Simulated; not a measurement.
C₂H₆MgS⁺, that is MgMe(SMe) with one electron fewer. Charge 1, multiplicity 2. Geometry PBE-D4/def2-SVP, that of the neutral singlet; atoms count from 1.

Cartesian coordinates in Å:
```
Mg -0.839 0.000 -0.340
C -2.374 -0.875 0.790
H -2.563 -0.316 1.731
H -2.133 -1.923 1.070
H -3.330 -0.898 0.224
S 0.825 1.006 -1.628
C 2.350 0.775 -0.608
H 2.220 1.099 0.444
H 3.140 1.407 -1.058
H 2.702 -0.275 -0.625
```

Q: Estimate the Mulliken populations from the PBE0/def2-TZVP orbitals of the program.

A: 
```json
{"atom": "Mg1", "charge (e)": "0.79", "spin (α − β)": "-0.01"}
{"atom": "C2", "charge (e)": "-0.67", "spin (α − β)": "0.15"}
{"atom": "H3", "charge (e)": "0.20", "spin (α − β)": "0.00"}
{"atom": "H4", "charge (e)": "0.20", "spin (α − β)": "0.00"}
{"atom": "H5", "charge (e)": "0.20", "spin (α − β)": "0.00"}
{"atom": "S6", "charge (e)": "0.05", "spin (α − β)": "0.83"}
{"atom": "C7", "charge (e)": "-0.39", "spin (α − β)": "-0.03"}
{"atom": "H8", "charge (e)": "0.20", "spin (α − β)": "0.01"}
{"atom": "H9", "charge (e)": "0.22", "spin (α − β)": "0.01"}
{"atom": "H10", "charge (e)": "0.21", "spin (α − β)": "0.04"}
```
Mulliken values depend strongly on the basis.

Q: Where does the spin sit?

A: Summed by element: Mg -0.01, C 0.12, H 0.06, S 0.83, of 1 unpaired in all. Largest on single atoms: S6 0.83, C2 0.15, H10 0.04.

Q: And the Mayer bond orders between heavy atoms (over 0.3)?

A: Mg1–C2 0.87 (2.10 Å); Mg1–S6 0.67 (2.33 Å); S6–C7 1.01 (1.85 Å).
